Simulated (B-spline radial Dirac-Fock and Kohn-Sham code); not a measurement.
## Auger decay of the 2p1/2 hole in Md⁺

System: the Md⁺ ion in the configuration [Rn] 5f13 7s1.

Input of the calculation (task.json; shells as n, l, electrons):

```json
{"items": [{
  "Z": 101,
  "q": 1,
  "cfg": [[1, 0, 2], [2, 0, 2], [2, 1, 6], [3, 0, 2], [3, 1, 6], [3, 2, 10], [4, 0, 2], [4, 1, 6], [4, 2, 10], [4, 3, 14], [5, 0, 2], [5, 1, 6], [5, 2, 10], [5, 3, 13], [6, 0, 2], [6, 1, 6], [7, 0, 1]],
  "A": 258,
  "rrms": 5.8921,
  "do": ["binding", "quiet", "decay"],
  "holes": ["K", "L1", "L2", "L3", "M1", "M2", "M3", "M4", "M5", "N1", "N2", "N3", "N4", "N5", "N6", "N7"]
}]}
```

Run with: `python xray_run.py task.json out`

Level of theory: a relativistic independent-particle model: LDA orbitals of the hole state, radiative multipoles to third order, Auger rates from the Coulomb interaction with a continuum orbital, Dirac-Fock energies; an atomic code on a B-spline grid. Kinetic energies are configuration averages from the vacuum level; the two-hole energies are estimated from single-hole states.

```tsv
transition	kinetic energy (eV)	width (meV)	share (%)
L2-L3M3	379.6	213	3.7
L2-L3M4	1025.5	1280	22.1
L2-L3M5	1313.0	274	4.7
L2-L3N2	4181.7	274	4.7
L2-L3N4	4905.7	267	4.6
L2-M1M2	12879.0	170	2.9
L2-M2M3	14758.2	371	6.4
L2-M2M5	15691.0	213	3.7
L2-M3M4	16874.0	174	3.0
L2-M4M5	17805.6	462	8.0
```

Coster-Kronig rates are the weakest part of this model and often come out 1.5 to 2.5 times too large. The listed channels hold 64 % of the non-radiative rate. Summed by principal shells, of 5.80 eV in all: LMM 32.9 %, LLM 30.5 %, LMN 15.2 %, LLN 12.1 %, LMO 3.5 %, LLO 2.7 %.
